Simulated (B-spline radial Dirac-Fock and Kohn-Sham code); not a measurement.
**Photoelectron lines of Es⁵⁺ at 3600 eV**

System: einsteinium as Es⁵⁺ in the configuration [Rn] 5f8.

Calculated with a B-spline atomic structure program, using the independent-particle Dirac-Slater model, thresholds from Dirac-Fock. The asymmetry parameter β is from the dipole term alone. Kinetic energies are from the vacuum level. Open shells are spread statistically over j, without multiplet splitting.

```
subshell  electrons  binding (eV)  kinetic (eV)  σ (kb)     β
      4s          2        1966.8        1633.2    9.26  1.53
   4p1/2          2        1771.6        1828.4    10.7  1.44
   4p3/2          4        1418.0        2182.0    34.1  1.40
   4d3/2          4        1111.2        2488.8    42.7  1.21
   4d5/2          6        1048.0        2552.0       ?     ?
   4f5/2          6         642.2        2957.8    32.3  1.08
   4f7/2          8         625.3        2974.7    39.9  1.06
      5s          2         516.0        3084.0    2.99  1.61
   5p1/2          2         434.1        3165.9    3.31  1.64
   5p3/2          4         344.4        3255.6    9.06  1.55
   5d3/2          4         221.6        3378.4    8.98  1.36
   5d5/2          6         208.0        3392.0    12.3  1.43
   5f5/2       3.43         75.37        3524.6    2.37  1.12
   5f7/2       4.57         73.27        3526.7    2.89  1.09
      6s          2         129.7        3470.3   0.696  1.62
   6p1/2          2         101.1        3498.9   0.685  1.68
   6p3/2          4         83.44        3516.6    1.72  1.58
```

Q: What are σ and β for 4d5/2?

A: σ = 59.5 kb, the largest of all subshells and 22 % of the total, and β = 1.34.

Run: 15 s of CPU time on 1 thread of Intel(R) Xeon(R) Platinum 8488C (shared host), peak memory 0.45 GiB.
